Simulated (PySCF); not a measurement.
C₃H₃ (SMILES C#C[CH2]), doublet, at a GFN2-xTB geometry.

Here is a job for PySCF.
```python
from pyscf import gto, scf, dft

mol = gto.Mole()
mol.atom = '''
    C     1.30815180   -0.19129891    0.14654059
    C     0.10901014   -0.01594121    0.01221143
    C    -1.22056561    0.17849066   -0.13672909
    H     2.33913641   -0.34206600    0.26203260
    H    -1.59247811    1.02636034   -0.68281534
    H    -1.92623626   -0.51179755    0.28864513
'''
mol.basis = 'sto-3g'
mol.spin = 1
mol.verbose = 4
mol.build()

mf = dft.UKS(mol)
mf.xc = 'revpbe'
mf.grids.atom_grid = (99, 590)
mf.grids.prune = None
mf.kernel()
```

Q: What does this run give for the Mulliken (on the basis functions themselves) charges in atom order, total energy, number of basis functions, nuclear repulsion energy, HOMO energy?

A: 
- Mulliken (on the basis functions themselves) charges in atom order: C1 -0.12, C2 -0.03, C3 -0.16, H4 0.12, H5 0.10, H6 0.10
- total energy: -114.5312 Eh
- number of basis functions: 18
- nuclear repulsion energy: 53.8288 Eh
- HOMO energy: -2.93 eV

These values belong to the state on which the SCF converged, which isn't shown to be the lowest.
